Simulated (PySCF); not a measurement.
C3H4GeO.
Bonds: C1–C2 (triple), C2–Ge3, Ge3–C4, C4–O5 (double). Hydrogens: H6 on C1; H7, H8 on Ge3; H9 on C4.

Method: PySCF, PBE0-D3(BJ)/def2-SVP geometry optimisation, gas phase; density fitting, grid level 1; the optimiser is geomeTRIC in internal coordinates, started from a GFN2-xTB structure with every atom displaced at random (about 0.01 Å).

Step 8: E = -61714.3943 eV
```
atom  x, y, z in Å  |  force x, y, z in eV/Å
C1      2.4242   -0.5434    0.2272    0.009   0.004  -0.006
C2      1.3722    0.0356    0.0334   -0.017  -0.006   0.008
Ge3    -0.3282    0.8382   -0.2432    0.032   0.012   0.000
C4     -1.6840   -0.6008    0.0866   -0.013  -0.020  -0.008
O5     -2.5736   -0.8430   -0.6803    0.001   0.022   0.012
H6      3.3608   -1.0460    0.3939    0.001   0.003   0.000
H7     -0.5039    1.9670    0.7876   -0.009  -0.001  -0.006
H8     -0.4467    1.3657   -1.6767   -0.006  -0.010  -0.003
H9     -1.5629   -1.1902    1.0377    0.002  -0.005   0.001
```

Step 9: E = -61714.3951 eV
```
atom  x, y, z in Å  |  force x, y, z in eV/Å
C1      2.4230   -0.5434    0.2357    0.026   0.038  -0.013
C2      1.3802    0.0477    0.0293   -0.057  -0.049   0.020
Ge3    -0.3278    0.8355   -0.2468    0.070   0.053  -0.023
C4     -1.6820   -0.6022    0.0865   -0.044  -0.057  -0.019
O5     -2.6047   -0.8048   -0.6529    0.020   0.041   0.029
H6      3.3572   -1.0464    0.4129    0.004  -0.011  -0.001
H7     -0.5025    1.9714    0.7764   -0.023  -0.006  -0.006
H8     -0.4540    1.3553   -1.6829   -0.007  -0.009   0.003
H9     -1.5316   -1.2300    1.0080    0.010   0.000   0.009
```

Step 10: E = -61714.3948 eV
```
atom  x, y, z in Å  |  force x, y, z in eV/Å
C1      2.4241   -0.5411    0.2546    0.062   0.098  -0.022
C2      1.3972    0.0689    0.0235   -0.122  -0.122   0.040
Ge3    -0.3241    0.8272   -0.2557    0.107   0.115  -0.056
C4     -1.6793   -0.6053    0.0854   -0.092  -0.089  -0.014
O5     -2.6722   -0.7149   -0.5799    0.058   0.039   0.035
H6      3.3549   -1.0419    0.4528    0.004  -0.033  -0.003
H7     -0.5043    1.9768    0.7509   -0.042  -0.009  -0.007
H8     -0.4663    1.3294   -1.6971   -0.001  -0.002   0.010
H9     -1.4721   -1.3161    0.9318    0.026   0.003   0.018
```

Step 11: E = -61714.3964 eV
```
atom  x, y, z in Å  |  force x, y, z in eV/Å
C1      2.4271   -0.5404    0.2483    0.033   0.073  -0.020
C2      1.3908    0.0577    0.0285   -0.069  -0.087   0.034
Ge3    -0.3236    0.8288   -0.2521    0.060   0.071  -0.036
C4     -1.6822   -0.6036    0.0862   -0.045  -0.059  -0.016
O5     -2.6534   -0.7383   -0.6051    0.024   0.029   0.029
H6      3.3607   -1.0401    0.4368    0.002  -0.022  -0.002
H7     -0.5076    1.9740    0.7586   -0.024  -0.005  -0.007
H8     -0.4600    1.3345   -1.6926    0.001  -0.003   0.006
H9     -1.4940   -1.2894    0.9577    0.017   0.002   0.011
```

Q: Estimate the geometry and energy of step 12. (The exact step hangs on the optimiser's Hessian estimate; all steps are aligned on step 11, rigid shifts and turns removed.)

A: E = -61714.3981 eV, largest force 0.064 eV/Å
```
atom  x, y, z in Å  |  force x, y, z in eV/Å
C1      2.4311   -0.5377    0.2499    0.020   0.046  -0.017
C2      1.3879    0.0502    0.0350   -0.024  -0.052   0.030
Ge3    -0.3208    0.8280   -0.2532   -0.002   0.023  -0.018
C4     -1.6836   -0.6031    0.0859    0.002  -0.016  -0.004
O5     -2.6620   -0.7257   -0.5966   -0.009   0.008   0.012
H6      3.3664   -1.0365    0.4336   -0.002  -0.011   0.000
H7     -0.5174    1.9730    0.7551   -0.004   0.001  -0.005
H8     -0.4535    1.3306   -1.6947    0.007   0.000   0.001
H9     -1.4902   -1.2958    0.9512    0.012   0.000   0.003
```

The energy changes by -0.0017 eV. The first-order estimate −F·Δx gives -0.0022 eV and the mean of the old and new forces, exact on a quadratic surface, -0.0017 eV. The step makes an angle of 67° with the force vector and moves no atom by more than 0.017 Å.

The cost below is that of the whole optimisation. Hardware: one thread of an Arm Neoverse V1, shared host with 32 logical CPUs at a one-minute load of 20. Cost: 94 s of wall time, 0.43 GiB resident at most.
